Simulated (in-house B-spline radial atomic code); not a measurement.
## Removing one electron from the moscovium ion Mc³⁷⁺

Closed shell [Xe] 4f14 5d10. Computed with an all-electron radial atomic-structure program (B-spline basis): Koopmans values of Dirac-Hartree-Fock plus a diagonal self-energy, in second order or with its direct term screened (direct RPA, with the hole-particle interaction, or full time-dependent Hartree-Fock), linearised in energy; no-pair Dirac-Coulomb Hamiltonian, finite nucleus. Shifts add to the Koopmans value (the ΔSCF shift is orbital relaxation alone); the final value takes TDHF screening with Breit and QED.

The configuration is carried over from the isoelectronic series.

Command:
```bash
python run_mb.py task.json out
```
Settings (nuclear radius in fm, box in bohr, cutoff in hartree):
```
basis_form          2
Z                   115
core_configuration  [Xe] 4f14 5d10
rms_radius          6.10357
mass_number         290
speed_of_light      137.036
box_radius          3.106
lmax                7
intervals           56
virtual_cutoff      52900.0
```

Cost of the run: 2.6 min on 1 thread of Intel(R) Xeon(R) 6975P-C (shared host).

Energies in eV:

```tsv
subshell	Koopmans	ΔSCF shift	second order	direct RPA	hole-particle	TDHF	Breit + QED	final
5d5/2	1366.21	-1.037	?	?	?	?	?	?
5d3/2	1411.04	-1.200	0.803	0.773	0.711	0.730	-1.301	1410.47
```

What does the self-energy do to 5d5/2?

It shifts the removal energy by 0.642 eV in second order, 0.709 with direct RPA, 0.651 with the hole-particle term and 0.668 with TDHF screening (quasi-particle weight 0.993); Breit and QED add -0.824 eV. The final value is 1366.05 eV.
